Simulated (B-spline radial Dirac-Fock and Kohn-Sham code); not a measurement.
## M3 emission of Md²⁺

System: mendelevium as Md²⁺ in the configuration 1s2 2s2 2p6 3s2 3p6 3d10 4s2 4p6 4d10 4f14 5s2 5p6 5d10 5f13 6s2 6p6, inside a Watson sphere of charge -2 and radius 1.6 Å (a model of the Madelung potential; inside it an electron's potential energy is raised by 18.0 eV).

Level of theory: independent-particle radiative and Coulomb Auger rates from relativistic LDA hole-state orbitals, with Dirac-Fock energies; a radial finite-basis atomic code.

```csv
line,multipole,energy (eV),width (meV),share (%)
M3-M4,E1,670.9,0.195,0.0796
M3-M5,E1,943.7,5.29,2.16
M3-N1,E1,3532.6,39.5,16.1
M3-N2,E2,3736.3,0.150,0.0610
M3-N3,E2,4133.9,0.129,0.0525
M3-N4,E1,4452.7,17.8,7.26
Mγ (M3-N5),E1,4522.9,130,53.0
M3-N6,E2,–,0.395,0.161
M3-N7,E2,–,2.35,0.960
M3-O1,E1,5087.3,10.6,4.33
M3-O3,E2,5274.9,0.0390,0.0159
M3-O4,E1,5401.9,4.28,1.75
M3-O5,E1,5417.1,32.1,13.1
M3-P1,E1,5496.5,2.11,0.861
M3-O7,E2,5559.1,0.197,0.0803
```

The listed lines hold 100.0 % of the radiative rate. A dash stands for an energy that rests on an unreliable hole state. The radiative width is 0.245 eV in the length form and 0.244 eV in the velocity form; the two differ because the transition energies are not eigenvalue differences of the potential that gave the orbitals.

Values without a named source are computed, but for edge energies of neutral atoms, which are taken from tables.
